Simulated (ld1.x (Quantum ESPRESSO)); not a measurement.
Scattering properties, PAW potential for hafnium (Hf)

hafnium, PAW, made with ld1.x (Quantum ESPRESSO) 7.5 (PBE, fully relativistic). Core [Kr] 4d10 4f14 5s2, reference 5p6 5d2 6s0 6p0 (charge +2). Waves: 6s (bound, empty): rcut 2.05, rcutus 2.45 bohr; 6s channel at 0.85 Ry: rcut 2.05, rcutus 2.45 bohr; 5p (bound): rcut 1.90, rcutus 2.05 bohr; 6p (bound, empty): rcut 1.90, rcutus 2.05 bohr; 5d (bound): rcut 2.15, rcutus 2.60 bohr; 5d channel at 1.4 Ry: rcut 2.15, rcutus 2.60 bohr; 5f channel at 0.05 Ry: rcut 2.35, rcutus 2.55 bohr; 5f channel at 0.75 Ry: rcut 2.35, rcutus 2.55 bohr. Local part: all-electron potential smoothed inside 1.65 bohr (lloc = -1). Core correction: Bessel-smoothed model core inside 2.40 bohr. Augmentation charge: PSQ, radius 1.95 bohr.

Open shells are filled in proportion to 2j + 1 (rel_dist='average').

The phase is arctan(r·u′/u) with u = r·R(r), unwrapped; energies in Ry, scanned from -6 to 5 Ry. A pole is an energy at which the radial function vanishes at the test radius. The pseudo phase is shifted by a multiple of π to meet the all-electron one at the reference energy, and phase errors are pseudo minus all-electron; the curves can meet again beyond the range given. Levels narrower than the energy grid can be missing from the lists of poles.

| channel | radius (bohr) | reference energy (Ry) | poles, all-electron | poles, pseudo | unbroken range about the reference energy with phases within 0.05 rad | phase error 1 Ry above the reference energy (rad) |
| --- | --- | --- | --- | --- | --- | --- |
| s | 2.83 | -1.29 | 0.81 | 0.80 | -5.9 to 4.2 | -0.003 |
| p1/2 | 2.83 | -0.93 | -4.08, 1.93 | -4.08, 1.90 | below 4.8 | -0.002 |
| p3/2 | 2.83 | -0.87 | -3.47, 2.44 | -3.47, 2.46 | the whole range | +0.001 |
| d3/2 | 2.83 | -1.25 | -0.73, 4.78 | -0.74, 4.24 | below 4.6 | -0.002 |
| d5/2 | 2.83 | -1.21 | -0.65, 4.92 | -0.65, 4.30 | below 4.5 | -0.002 |
| f7/2 | 2.83 | 0.05 | -2.27, 2.43 | 2.33, 4.70 | -2.2 to 2.8 | -0.000 |

The ghost test of this file was not conclusive.

Phases in the s channel:

```tsv
E (Ry)	all-electron	pseudo
-6.00	1.550	1.395
-5.74	1.410	1.389
-5.48	1.394	1.383
-5.22	1.384	1.375
-4.96	1.374	1.367
-4.70	1.364	1.358
-4.44	1.353	1.347
-4.18	1.340	1.335
-3.92	1.325	1.320
-3.66	1.307	1.302
-3.40	1.285	1.281
-3.14	1.258	1.254
-2.88	1.223	1.219
-2.62	1.175	1.171
-2.36	1.106	1.102
-2.10	0.999	0.995
-1.84	0.813	0.810
-1.58	0.453	0.451
-1.32	-0.180	-0.180
-1.06	-0.780	-0.781
-0.80	-1.107	-1.109
-0.54	-1.279	-1.282
-0.28	-1.381	-1.384
-0.02	-1.448	-1.451
0.24	-1.497	-1.499
0.50	-1.535	-1.536
0.76	-1.566	-1.566
1.02	-1.593	-1.593
1.28	-1.617	-1.618
1.54	-1.640	-1.642
1.80	-1.663	-1.666
2.06	-1.687	-1.691
2.32	-1.712	-1.718
2.58	-1.742	-1.748
2.84	-1.777	-1.784
3.10	-1.821	-1.829
3.36	-1.880	-1.888
3.62	-1.967	-1.972
3.88	-2.107	-2.103
4.14	-2.361	-2.326
4.40	-2.856	-2.733
4.66	-3.538	-3.340
4.92	-4.000	-3.845
```

The run behind this needed 2.2 s of wall time on one thread (processor not recorded).
